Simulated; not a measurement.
All-electron atom: Cf2+ in [Rn] 5f10. Method: Dirac Kohn-Sham, LDA (Slater exchange, Perdew-Wang correlation), spin-unpolarised, spherical densities, finite nucleus; open shells fill j = l - 1/2 first; Fermi nuclear charge, rms radius 5.84 fm (estimated from 0.836 A^(1/3) + 0.57 fm); computed with a radial shooting solver on a logarithmic mesh with Libxc functionals.

Unscreened Slater integrals over Kohn-Sham orbitals (hartree). Large and small components are both included.

integral           value
F0(5f7/2,5f7/2)  0.75873
F2(5f7/2,5f7/2)  0.36865
F4(5f7/2,5f7/2)  0.23831
F6(5f7/2,5f7/2)  0.17416
F0(5f7/2,5f5/2)  0.77187
F2(5f7/2,5f5/2)  0.37571
F4(5f7/2,5f5/2)  0.24314
G2(5f7/2,5f5/2)  0.37513
G4(5f7/2,5f5/2)  0.24284
G6(5f7/2,5f5/2)  0.17758
F0(5f7/2,6p3/2)  0.59202
F2(5f7/2,6p3/2)  0.25466
G2(5f7/2,6p3/2)  0.16732
G4(5f7/2,6p3/2)  0.12234
F0(5f7/2,6p1/2)  0.66599
G4(5f7/2,6p1/2)  0.16798
F0(5f5/2,5f5/2)  0.78560
F2(5f5/2,5f5/2)  0.38347
F4(5f5/2,5f5/2)  0.24853
F0(5f5/2,6p3/2)  0.59776
F2(5f5/2,6p3/2)  0.25244
G2(5f5/2,6p3/2)  0.15984
G4(5f5/2,6p3/2)  0.11780
F0(5f5/2,6p1/2)  0.67418
G2(5f5/2,6p1/2)  0.22883
F0(6p3/2,6p3/2)  0.52215
F2(6p3/2,6p3/2)  0.28455
F0(6p3/2,6p1/2)  0.56218
G2(6p3/2,6p1/2)  0.28163
F0(6p1/2,6p1/2)  0.61775

The calculation behind this took 0.22 s on one thread (processor not recorded).
